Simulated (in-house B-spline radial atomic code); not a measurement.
The outermost shell (largest non-relativistic mean radius) with and without relativity; Dirac values are averaged over j. Computed with an all-electron radial atomic-structure program (B-spline basis): non-relativistic Hartree-Fock and Dirac-Hartree-Fock, averages of the configuration (point nuclei without relativity, finite nuclei with it).

For ions that NIST doesn't list, the configuration is carried over from the isoelectronic series.

```json
{"ion": "Cr3+", "configuration": "[Ar] 3d3", "outermost shell": "3d", "radius non-relativistic (bohr)": "1.0915", "radius Dirac (bohr)": "1.0957", "radius change (%)": "0.38854", "level non-relativistic (eV)": "-48.712", "level Dirac (eV)": "-48.439", "spin-orbit splitting (eV)": "0.099307"}
{"ion": "Co3+", "configuration": "[Ar] 3d6", "outermost shell": "3d", "radius non-relativistic (bohr)": "0.92532", "radius Dirac (bohr)": "0.92892", "radius change (%)": "0.38837", "level non-relativistic (eV)": "-56.191", "level Dirac (eV)": "-55.837", "spin-orbit splitting (eV)": "0.22413"}
{"ion": "Ni3+", "configuration": "[Ar] 3d7", "outermost shell": "3d", "radius non-relativistic (bohr)": "0.88164", "radius Dirac (bohr)": "0.88508", "radius change (%)": "0.39017", "level non-relativistic (eV)": "-58.580", "level Dirac (eV)": "-58.196", "spin-orbit splitting (eV)": "0.28375"}
{"ion": "Pd3+", "configuration": "[Kr] 4d7", "outermost shell": "4d", "radius non-relativistic (bohr)": "1.2894", "radius Dirac (bohr)": "1.2991", "radius change (%)": "0.74854", "level non-relativistic (eV)": "-49.753", "level Dirac (eV)": "-49.095", "spin-orbit splitting (eV)": "0.59099"}
{"ion": "Te3+", "configuration": "[Kr] 4d10 5s2 5p1", "outermost shell": "5p", "radius non-relativistic (bohr)": "2.2848", "radius Dirac (bohr)": "2.2587", "radius change (%)": "-1.1422", "level non-relativistic (eV)": "-35.990", "level Dirac (eV)": "-36.245", "spin-orbit splitting (eV)": "1.1491"}
{"ion": "Ho3+", "configuration": "[Xe] 4f10", "outermost shell": "5p", "radius non-relativistic (bohr)": "1.5113", "radius Dirac (bohr)": "1.4662", "radius change (%)": "-2.9896", "level non-relativistic (eV)": "-59.390", "level Dirac (eV)": "-61.268", "spin-orbit splitting (eV)": "5.8103"}
{"ion": "Ra3+", "configuration": "[Xe] 4f14 5d10 6s2 6p5", "outermost shell": "6p", "radius non-relativistic (bohr)": "2.0679", "radius Dirac (bohr)": "1.994", "radius change (%)": "-3.5711", "level non-relativistic (eV)": "-43.129", "level Dirac (eV)": "-44.402", "spin-orbit splitting (eV)": "6.7238"}
{"ion": "Fl3+", "configuration": "[Rn] 5f14 6d10 7s1", "outermost shell": "7s", "radius non-relativistic (bohr)": "2.6534", "radius Dirac (bohr)": "2.0443", "radius change (%)": "-22.954", "level non-relativistic (eV)": "-32.616", "level Dirac (eV)": "-45.114", "spin-orbit splitting (eV)": "-"}
{"ion": "Mc3+", "configuration": "[Rn] 5f14 6d10 7s2", "outermost shell": "7s", "radius non-relativistic (bohr)": "2.5488", "radius Dirac (bohr)": "1.974", "radius change (%)": "-22.551", "level non-relativistic (eV)": "-34.302", "level Dirac (eV)": "-47.188", "spin-orbit splitting (eV)": "-"}
{"ion": "Lv3+", "configuration": "[Rn] 5f14 6d10 7s2 7p1", "outermost shell": "7p", "radius non-relativistic (bohr)": "2.7392", "radius Dirac (bohr)": "2.5235", "radius change (%)": "-7.8726", "level non-relativistic (eV)": "-30.726", "level Dirac (eV)": "-33.215", "spin-orbit splitting (eV)": "9.7055"}
```

Run times: 20 timed runs behind this took 0.04 to 2.4 s of wall time each (median 0.64 s), on one thread (processor not recorded).
